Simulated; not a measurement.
MCl porphine with several metals: r2SCAN-D4/def2-TZVP single points on relaxed structures, gas phase. Core potentials for Rh, no spin–orbit coupling. HOMO and LUMO are taken over both spins. Binding counts from free atoms in the multiplicity of their measured ground term, without zero-point energy. Singlets are spin-restricted. The spins of the ions were chosen, not always searched. Names give formal oxidation states. A dash marks a value that wasn't run or was left out as unsound. The structures are stationary points that may keep the symmetry of their start. Remarks come from the PBE and PBE0 runs and from stability tests at other levels; not every state was tested. HOMO above LUMO (over both spins in singlets and doublets, within one spin in higher multiplets; at PBE or PBE0), or a gap under 0.15 eV within one spin, warns that the state may not be the lowest or that an electron is smeared out.

Problem. Estimate the order by HOMO (eV), lowest first.
A. RhCl porphine (C20H12ClN4Rh) (singlet)
B. CrCl porphine (C20H12ClCrN4) (quartet; oxidised ion quintet)
C. ScCl porphine (C20H12ClN4Sc) (singlet)

Solution. C (-5.42), A (-5.36), B (-5.30).

In full:

```
                     species  atoms                          state            geometry  HOMO (eV)  LUMO (eV)  gap (eV)  vertical IE (eV)  binding per atom (eV)  lowest of the spins relaxed  point group (within 0.1 Å)                                                                                                                                                     remarks
CrCl porphine (C20H12ClCrN4)     38  quartet; oxidised ion quintet     PBE-D4/def2-SVP      -5.30      -3.24      2.05              7.02                   5.40                            –                         C4v  gap within one spin near zero at PBE or PBE0 (+1 quintet), spin-contaminated (⟨S²⟩ up to 6.13) (+1 quintet), spin-contaminated (⟨S²⟩ up to 1.76) (doublet)
ScCl porphine (C20H12ClN4Sc)     38                        singlet     PBE-D4/def2-SVP      -5.42      -3.25      2.17                 –                      –                            –                         C4v                                                                                                                               restricted SCF unstable in HF
RhCl porphine (C20H12ClN4Rh)     38                        singlet  r2SCAN-D4/def2-SVP      -5.36      -3.69      1.67              7.05                   5.39  singlet, of singlet/triplet                         C4v                                      restricted SCF unstable in HF, gap within one spin near zero at PBE or PBE0 (+1 doublet), HOMO above LUMO (+1 doublet)
```

The gap (eV) runs from 1.67 (RhCl porphine) to 2.17 (ScCl porphine).

Cost: 13 of the runs behind this (inputs of 38 atoms) needed 4.6 to 48 s of wall time each (median 17 s), on one NVIDIA H100 GPU, with 2 threads of AMD EPYC 7R13. Of these: r2SCAN-D4/def2-TZVP single point (7 runs), 9 to 25 s each; PBE-D4/def2-SVP relaxation (2 runs), 23 to 36 s each; r2SCAN-D4/def2-SVP relaxation, 48 s. Launch command of the longest: `dft run in.yaml --threads 2 --pin off --events-out ev --progress --plain --max-ram 22528MiB --backend cuda --devices 0, --max-vram 18GiB`. The times give a sense of scale, and aren't a controlled comparison. The hosts and some GPUs were shared with other jobs. The program was a development build.
